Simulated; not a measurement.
Caution: the restricted solution is unstable towards spin-unrestricted or complex orbitals, so a lower solution exists and this singlet may not be the ground state. This singlet is an excited state, 1.06 eV above the relaxed triplet at the level frozen-core SC-NEVPT2@valence CASSCF/cc-pVTZ.

A geometry relaxed with B3LYP-D3(BJ)/def2-TZVP run with an electronic-structure code, charge 0, multiplicity 1:

```xyz
3

N      1.2109     0.1606     0.0000
C      0.0000     0.0001     0.0000
N     -1.2108    -0.1607     0.0000
```

Q: Write the SMILES of this molecule.

A: `[N]C#N`
